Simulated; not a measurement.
Relaxation of [BH3]+ (multiplicity 4). Method: PBE/def2-TZVP, unrestricted as run.

Input:
```yaml
crystal:
  periodic: [false, false, false]
  atoms:
    - { symbol: B, position_ang: [0.0233, -0.0173, 0.0005] }
    - { symbol: H, position_ang: [-1.1699, -0.0961, -0.2648] }
    - { symbol: H, position_ang: [0.4325, -0.4917, 0.9266] }
    - { symbol: H, position_ang: [0.7141, 0.6051, -0.6622] }
basis:
  gaussian: { orbitals: def2-TZVP }
hamiltonian:
  xc: pbe
total_charge: 1
magnetization:
  spin_polarized: true
  initial_magnetization: 3
relax:
  f_tol: 0.004
  max_steps: 150
  escape_saddle: false
```

Output:

```
[...]
integrals: 0.00 GiB planned
301 factors; their error is unknown
mean field: 0.09 GiB planned
mean field evaluation 1: about -702.4701 eV, gradient 1.8e1 eV
mean field evaluation 2: about -703.4960 eV, gradient 1.2e1 eV
mean field evaluation 4: about -704.5622 eV, gradient 6.0e-1 eV
mean field evaluation 8: about -704.5616 eV, gradient 7.8e-2 eV
mean field -704.56167308 eV, -25.8921639165 hartree, gradient 2.6e-5 eV, S^2 3.751189; 0 other end points of the search recorded, 0 dependent functions left out
the calculation of the forces begins
reference -704.56171499 eV, -25.8921654567 hartree; 5, 2 occupied and 44, 47 virtual orbitals, 301 factors
relax step   1: F+E_penalty+E_count = -704.56167308 eV  Δ(F+E_penalty+E_count) = +0.000e0 eV  max|allowed force component| = 4.092e0 eV/Å  Δτ_max = 0.0000 Å  (24 SCF iters, accepted)
these checks for a lower state are left out or cut short: starts, cluster_reference, orbital_swaps, neighbouring_geometries, increment
integrals: 0.00 GiB planned
301 factors; their error is unknown
mean field: 0.09 GiB planned
mean field evaluation 16: about -705.2766 eV, gradient 5.6e0 eV
mean field -705.48302067 eV, -25.9260228160 hartree, gradient 6.8e-6 eV, S^2 3.751255; 0 other end points of the search recorded, 0 dependent functions left out
the calculation of the forces begins
reference -705.48306303 eV, -25.9260243726 hartree; 5, 2 occupied and 44, 47 virtual orbitals, 301 factors
relax step   2: F+E_penalty+E_count = -705.48302067 eV  Δ(F+E_penalty+E_count) = -9.213e-1 eV  max|allowed force component| = 1.555e0 eV/Å  Δτ_max = 0.1091 Å  (32 SCF iters, accepted)
these checks for a lower state are left out or cut short: starts, cluster_reference, orbital_swaps, neighbouring_geometries, increment
integrals: 0.00 GiB planned
301 factors; their error is unknown
mean field: 0.09 GiB planned
mean field -706.07263057 eV, -25.9476905804 hartree, gradient 6.8e-6 eV, S^2 3.752464; 0 other end points of the search recorded, 0 dependent functions left out
the calculation of the forces begins
reference -706.07267288 eV, -25.9476921350 hartree; 5, 2 occupied and 44, 47 virtual orbitals, 301 factors
relax step   3: F+E_penalty+E_count = -706.07263057 eV  Δ(F+E_penalty+E_count) = -5.896e-1 eV  max|allowed force component| = 1.563e0 eV/Å  Δτ_max = 0.2000 Å  (31 SCF iters, accepted)
these checks for a lower state are left out or cut short: starts, cluster_reference, orbital_swaps, neighbouring_geometries, increment
integrals: 0.00 GiB planned
301 factors; their error is unknown
mean field: 0.09 GiB planned
mean field evaluation 32: about -706.3354 eV, gradient 4.8e0 eV
mean field -706.53557562 eV, -25.9647034969 hartree, gradient 1.9e-5 eV, S^2 3.753777; 0 other end points of the search recorded, 0 dependent functions left out
the calculation of the forces begins
reference -706.53561714 eV, -25.9647050229 hartree; 5, 2 occupied and 44, 47 virtual orbitals, 301 factors
relax step   4: F+E_penalty+E_count = -706.53557562 eV  Δ(F+E_penalty+E_count) = -4.629e-1 eV  max|allowed force component| = 5.816e-1 eV/Å  Δτ_max = 0.2000 Å  (26 SCF iters, accepted)
these checks for a lower state are left out or cut short: starts, cluster_reference, orbital_swaps, neighbouring_geometries, increment
integrals: 0.00 GiB planned
301 factors; their error is unknown
mean field: 0.09 GiB planned
mean field -706.68597252 eV, -25.9702304813 hartree, gradient 9.1e-6 eV, S^2 3.753489; 0 other end points of the search recorded, 0 dependent functions left out
the calculation of the forces begins
reference -706.68601333 eV, -25.9702319811 hartree; 5, 2 occupied and 44, 47 virtual orbitals, 301 factors
relax step   5: F+E_penalty+E_count = -706.68597252 eV  Δ(F+E_penalty+E_count) = -1.504e-1 eV  max|allowed force component| = 4.746e-1 eV/Å  Δτ_max = 0.0740 Å  (26 SCF iters, accepted)
these checks for a lower state are left out or cut short: starts, cluster_reference, orbital_swaps, neighbouring_geometries, increment
integrals: 0.00 GiB planned
301 factors; their error is unknown
mean field: 0.09 GiB planned
mean field -706.79494011 eV, -25.9742349663 hartree, gradient 9.5e-6 eV, S^2 3.753183; 0 other end points of the search recorded, 0 dependent functions left out
the calculation of the forces begins
reference -706.79497969 eV, -25.9742364209 hartree; 5, 2 occupied and 44, 47 virtual orbitals, 301 factors
relax step   6: F+E_penalty+E_count = -706.79494011 eV  Δ(F+E_penalty+E_count) = -1.090e-1 eV  max|allowed force component| = 4.308e-1 eV/Å  Δτ_max = 0.0767 Å  (26 SCF iters, accepted)
these checks for a lower state are left out or cut short: starts, cluster_reference, orbital_swaps, neighbouring_geometries, increment
integrals: 0.00 GiB planned
301 factors; their error is unknown
mean field: 0.09 GiB planned
mean field -706.83794187 eV, -25.9758152516 hartree, gradient 1.0e-5 eV, S^2 3.752682; 0 other end points of the search recorded, 0 dependent functions left out
the calculation of the forces begins
reference -706.83798126 eV, -25.9758166993 hartree; 5, 2 occupied and 44, 47 virtual orbitals, 301 factors
relax step   7: F+E_penalty+E_count = -706.83794187 eV  Δ(F+E_penalty+E_count) = -4.300e-2 eV  max|allowed force component| = 1.790e-1 eV/Å  Δτ_max = 0.0483 Å  (25 SCF iters, accepted)
these checks for a lower state are left out or cut short: starts, cluster_reference, orbital_swaps, neighbouring_geometries, increment
integrals: 0.00 GiB planned
301 factors; their error is unknown
mean field: 0.09 GiB planned
mean field evaluation 64: about -706.8530 eV, gradient 5.6e-4 eV
mean field -706.85298081 eV, -25.9763679224 hartree, gradient 1.1e-5 eV, S^2 3.752412; 0 other end points of the search recorded, 0 dependent functions left out
the calculation of the forces begins
reference -706.85302020 eV, -25.9763693702 hartree; 5, 2 occupied and 44, 47 virtual orbitals, 301 factors
relax step   8: F+E_penalty+E_count = -706.85298081 eV  Δ(F+E_penalty+E_count) = -1.504e-2 eV  max|allowed force component| = 5.412e-2 eV/Å  Δτ_max = 0.0417 Å  (25 SCF iters, accepted)
these checks for a lower state are left out or cut short: starts, cluster_reference, orbital_swaps, neighbouring_geometries, increment
integrals: 0.00 GiB planned
301 factors; their error is unknown
mean field: 0.09 GiB planned
mean field -706.85385173 eV, -25.9763999283 hartree, gradient 1.2e-5 eV, S^2 3.752319; 0 other end points of the search recorded, 0 dependent functions left out
the calculation of the forces begins
reference -706.85389119 eV, -25.9764013784 hartree; 5, 2 occupied and 44, 47 virtual orbitals, 301 factors
relax step   9: F+E_penalty+E_count = -706.85385173 eV  Δ(F+E_penalty+E_count) = -8.709e-4 eV  max|allowed force component| = 3.478e-3 eV/Å  Δτ_max = 0.0126 Å  (25 SCF iters, accepted)
integrals: 0.00 GiB planned
301 factors; their error is unknown
mean field: 0.09 GiB planned
mean field -706.85385173 eV, -25.9763999283 hartree, gradient 1.4e-5 eV, S^2 3.752319; 1 other end points of the search recorded, 0 dependent functions left out
the calculation of the forces begins
reference -706.85389119 eV, -25.9764013784 hartree; 5, 2 occupied and 44, 47 virtual orbitals, 301 factors
Total energy: -706.85389119 eV, -25.9764013784 hartree
Atom 0 at     0.143091    -0.577202    -0.370174 Å, force    -0.000345     0.000281     0.000050 eV/Å
Atom 1 at    -1.005741     0.101205    -0.104483 Å, force    -0.003478    -0.000689    -0.000829 eV/Å
Atom 2 at     0.310476    -0.241165     0.937720 Å, force     0.001532    -0.000669     0.001675 eV/Å
Atom 3 at     0.552174     0.717162    -0.462962 Å, force     0.002291     0.001078    -0.000895 eV/Å
Dipole moment:    -0.064874     0.262358     0.168343 e Å
```

Vibrations at the relaxed geometry, end of the output:

```
these checks for a lower state are left out or cut short: stability, starts, cluster_reference, orbital_swaps, neighbouring_geometries, increment
integrals: 0.00 GiB planned
301 factors; their error is unknown
mean field: 0.09 GiB planned
mean field -706.85385023 eV, -25.9763998731 hartree, gradient 6.1e-7 eV, S^2 3.752321; 0 other end points of the search recorded, 0 dependent functions left out
the calculation of the forces begins
reference -706.85388967 eV, -25.9764013227 hartree; 5, 2 occupied and 44, 47 virtual orbitals, 301 factors
Total energy: -706.85389206 eV, -25.9764014105 hartree
Atom 0 at     0.143091    -0.577202    -0.370174 Å, force    -0.000360     0.000308     0.000042 eV/Å
Atom 1 at    -1.005741     0.101205    -0.104484 Å, force    -0.003569    -0.000730    -0.000827 eV/Å
Atom 2 at     0.310476    -0.241165     0.937720 Å, force     0.001567    -0.000617     0.001619 eV/Å
Atom 3 at     0.552175     0.717162    -0.462962 Å, force     0.002362     0.001038    -0.000834 eV/Å
Dipole moment:    -0.064874     0.262357     0.168342 e Å
Vibrations: 840.16 840.90 852.71 1427.84 1428.50 1824.96 cm⁻¹, zero-point energy 0.447278 eV
```

Outcome: the intended bonds are there, in a shape that is pyramidal, angles summing to 234°; minimum. At this level the state lies 89.3 kcal/mol above the end found at multiplicity 2. <S²> = 3.75. Bonds are judged by distance (1.2 times the sum of covalent radii, 1.32 for bridging hydrogen, 1.5 where pieces are held stiffly; atoms across a flat four-ring of two O, N, S or halogen bridges, and doubly bridged s-block atoms, are not joined).
